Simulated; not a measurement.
Results of a calculation; reference values are marked as such.
How relativity changes the ionisation of the mendelevium ion Md+ ([Rn] 5f13 7s1) to Md2+ ([Rn] 5f13). Spin-unpolarised spherical Kohn-Sham, LDA (Slater exchange, Perdew-Wang correlation), point nucleus unless stated (finite: rms radius 5.8921 fm), a radial shooting solver on a logarithmic mesh with Libxc functionals. A level marked "c x" has the speed of light scaled by that factor and shares open shells by 2j + 1; other Dirac levels either fill j = l - 1/2 first or share by 2j + 1.

| level | E(Md+) (hartree) | E(Md2+) (hartree) | IE (eV) | HOMO | <r> HOMO (bohr) |
|---|---|---|---|---|---|
| non-rel. | -32024.5249 | -32024.1355 | 10.596 | 7s | 4.088 |
| scalar-rel. | -35636.5505 | -35636.0711 | 13.046 | 7s | 3.406 |
| scalar-rel., finite nucleus | -35591.1603 | -35590.6822 | 13.011 | 7s | 3.413 |
| Dirac, 2j+1 shares | -35840.2918 | -35839.8114 | 13.071 | 7s1/2 | 3.408 |
| Dirac, low j first | -35840.3256 | -35839.8454 | 13.067 | 7s1/2 | 3.409 |
| Dirac, 2j+1 shares, finite nucleus | -35793.6075 | -35793.1285 | 13.036 | 7s1/2 | 3.416 |
| Dirac, c x 5 | -32136.0328 | -32135.6413 | 10.654 | 7s1/2 | 4.068 |
| Dirac, c x 10 | -32052.1941 | -32051.8041 | 10.610 | 7s1/2 | 4.083 |
| Dirac, c x 100 | -32024.8009 | -32024.4115 | 10.596 | 7s1/2 | 4.088 |

NIST Atomic Spectra Database: 12.4 eV (semi-empirical). The relativistic part of the total energy of Md+ is -3769 hartree (Dirac, 2j+1 shares, finite nucleus), 12 % of the non-relativistic value. Spin polarisation and multiplet splitting of open shells are left out at every level.

Beside tabulated values, note that relativity, absent from the non-relativistic runs, is large for the heavy elements, and spin-unpolarised runs miss the spin-polarisation part of the exchange energy of open shells, and scalar-relativistic runs lack spin-orbit coupling.

Run times: 18 timed runs behind this needed 0.14 to 0.3 s of wall time each (median 0.23 s), on one thread (processor not recorded).
